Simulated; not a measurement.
Neutral protactinium inside a hard spherical wall (all orbitals vanish at R), configuration held at [Rn] 5f2 6d1 7s2 and not refilled when levels cross. Method: scalar-relativistic Kohn-Sham, LDA (Slater exchange, VWN5 correlation), spin-polarised, spherical densities, point nucleus; open shells are filled with parallel spins first (spin-orbit coupling, left out, can overturn this in heavy ions); computed with a radial shooting solver on a logarithmic mesh with Libxc functionals. Eigenvalues in eV for spin up, with the zero of energy where the potential of the charges vanishes at infinity; a dash marks a level that is unbound or too diffuse for the functional's potential to be trusted. A positive occupied level is held by the wall or, in an anion where self-interaction has pushed it up, behind a barrier. The pressure on the wall is -dE/dV.

| R (bohr) | E (hartree) | kinetic (hartree) | e(6p) | e(7s) | e(5f) | e(6d) | e(7p, empty) | e(7d, empty) | pressure (GPa) |
|---|---|---|---|---|---|---|---|---|---|
| free | -27192.3235 | 31867.214 | -22.950 | -4.522 | -2.912 | -2.788 | -1.323 | - | 0 |
| 20 | -27192.3235 | 31867.214 | -22.950 | -4.522 | -2.912 | -2.788 | -1.323 | 0.668 | < 0.0001 |
| 15 | -27192.3235 | 31867.214 | -22.948 | -4.521 | -2.910 | -2.786 | -1.310 | 1.099 | 0.000160 |
| 10 | -27192.3209 | 31867.240 | -22.797 | -4.400 | -2.758 | -2.652 | -0.965 | 3.013 | 0.0618 |
| 8 | -27192.3042 | 31867.358 | -22.272 | -3.916 | -2.227 | -2.174 | 0.036 | 5.916 | 0.699 |
| 5 | -27191.9203 | 31869.156 | -18.301 | 2.312 | 2.083 | 2.355 | 10.440 | 25.241 | 41.5 |
| 3.5 | -27189.7060 | 31878.446 | -8.387 | 26.993 | 13.297 | 16.543 | 44.991 | 73.595 | 721 |
| 2.5 | -27178.9923 | 31917.831 | 23.292 | 111.63 | 42.377 | 62.539 | 147.89 | 198.19 | 9190 |
| 2 | -27156.1087 | 31994.874 | 80.593 | 249.18 | 82.625 | 139.88 | 304.87 | 374.89 | 46200 |

Run times: 9 timed runs behind this needed 0.48 to 0.54 s of wall time each (median 0.52 s), on one thread (processor not recorded).
